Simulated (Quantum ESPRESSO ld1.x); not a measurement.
Task: Po65+, configuration [Ar] 3d1 (the NIST ground configuration). Calculated with ld1.x of Quantum ESPRESSO 7.5: Dirac Kohn-Sham, BLYP, spin-unpolarised, spherical densities, point nucleus; open shells are shared between the two j in proportion to 2j + 1. Some entries of the table are withheld. Estimate them.

orbital,occ.,eigenvalue (hartree),r(max) (bohr),<r> (bohr)
1s1/2,2,(1),0.0094,(2)
2s1/2,2,(3),0.055,0.06416
2p1/2,2,(4),(5),0.05250
2p3/2,4,(6),(7),0.06145
3s1/2,2,-311.511,0.150,0.1585
3p1/2,2,-302.917,0.140,0.1485
3p3/2,4,-279.126,0.154,0.1623
3d3/2,0.4,-267.474,0.117,(8)
3d5/2,0.6,-262.123,0.121,(9)

Result: 
(1) 1s1/2 eigenvalue (hartree): -3611.48
(2) 1s1/2 <r> (bohr): 0.01553
(3) 2s1/2 eigenvalue (hartree): -801.345
(4) 2p1/2 eigenvalue (hartree): -779.059
(5) 2p1/2 r(max) (bohr): 0.041
(6) 2p3/2 eigenvalue (hartree): -687.422
(7) 2p3/2 r(max) (bohr): 0.048
(8) 3d3/2 <r> (bohr): 0.1388
(9) 3d5/2 <r> (bohr): 0.1430

Cost: the calculation behind this took 1.2 s of wall time on one thread (processor not recorded).
